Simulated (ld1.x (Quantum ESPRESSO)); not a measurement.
## Logarithmic derivatives: As, PAW

arsenic, PAW, made with ld1.x (Quantum ESPRESSO) 7.5 (PBEsol, fully relativistic). Core [Ar] 3d10, reference 4s2 4p3. Waves: 4s (bound): rcut 1.60, rcutus 1.90 bohr; 4s channel at -0.1 Ry: rcut 1.60, rcutus 1.90 bohr; 4p (bound): rcut 2.15, rcutus 2.35 bohr; 4p channel at -0.05 Ry: rcut 2.15, rcutus 2.35 bohr; 4d channel at -0.05 Ry: rc 2.10 bohr. Local part: the d channel. Core correction: a·sin(br)/r model core, default radius (ld1.x builds one for every PAW set, though the input has nlcc=.false.). Augmentation charge: PSQ, inside the norm-conserving radii.

Open shells are filled in proportion to 2j + 1 (rel_dist='average').

The phase is arctan(r·u′/u) with u = r·R(r), unwrapped; energies in Ry, scanned from -3 to 5 Ry. A pole is an energy at which the radial function vanishes at the test radius. The pseudo phase is shifted by a multiple of π to meet the all-electron one at the reference energy, and phase errors are pseudo minus all-electron; the curves can meet again beyond the range given. Levels narrower than the energy grid can be missing from the lists of poles.

Question: For each channel, where are the poles, and over which energies does the pseudopotential scatter like the atom?

Answer:

```json
{"channel": "s", "radius (bohr)": "2.55", "reference energy (Ry)": "-1.07", "poles, all-electron": "-0.25", "poles, pseudo": "-0.25", "unbroken range about the reference energy with phases within 0.05 rad": "below 3.1", "phase error 1 Ry above the reference energy (rad)": "+0.000"}
{"channel": "p1/2", "radius (bohr)": "2.55", "reference energy (Ry)": "-0.40", "poles, all-electron": "0.90", "poles, pseudo": "0.90", "unbroken range about the reference energy with phases within 0.05 rad": "below 3.5", "phase error 1 Ry above the reference energy (rad)": "+0.000"}
{"channel": "p3/2", "radius (bohr)": "2.55", "reference energy (Ry)": "-0.38", "poles, all-electron": "0.97", "poles, pseudo": "0.97", "unbroken range about the reference energy with phases within 0.05 rad": "below 3.6", "phase error 1 Ry above the reference energy (rad)": "+0.000"}
{"channel": "d3/2", "radius (bohr)": "2.55", "reference energy (Ry)": "-0.05", "poles, all-electron": "3.03", "poles, pseudo": "2.59", "unbroken range about the reference energy with phases within 0.05 rad": "-2.9 to 0.9", "phase error 1 Ry above the reference energy (rad)": "-0.057"}
{"channel": "d5/2", "radius (bohr)": "2.55", "reference energy (Ry)": "-0.05", "poles, all-electron": "-2.95, 3.04", "poles, pseudo": "2.59", "unbroken range about the reference energy with phases within 0.05 rad": "-2.9 to 0.8", "phase error 1 Ry above the reference energy (rad)": "-0.076"}
```

The ghost test of this file was not conclusive.

Phases in the d5/2 channel:

```tsv
E (Ry)	all-electron	pseudo
-3.00	1.175	-1.792
-2.76	-1.779	-1.801
-2.52	-1.800	-1.811
-2.28	-1.814	-1.822
-2.04	-1.829	-1.834
-1.80	-1.844	-1.849
-1.56	-1.862	-1.866
-1.32	-1.883	-1.886
-1.08	-1.909	-1.911
-0.84	-1.940	-1.942
-0.60	-1.980	-1.982
-0.36	-2.034	-2.036
-0.12	-2.110	-2.111
0.12	-2.223	-2.224
0.36	-2.404	-2.410
0.60	-2.713	-2.737
0.84	-3.205	-3.266
1.08	-3.735	-3.817
1.32	-4.097	-4.172
1.56	-4.309	-4.375
1.80	-4.439	-4.499
2.04	-4.526	-4.585
2.28	-4.588	-4.648
2.52	-4.636	-4.699
2.76	-4.674	-4.744
3.00	-4.707	-4.786
3.24	-4.736	-4.828
3.48	-4.763	-4.875
3.72	-4.789	-4.930
3.96	-4.815	-5.003
4.20	-4.842	-5.108
4.44	-4.872	-5.284
4.68	-4.907	-5.621
4.92	-4.949	-6.256
```

The run behind this took 11 s of wall time on one thread (processor not recorded).
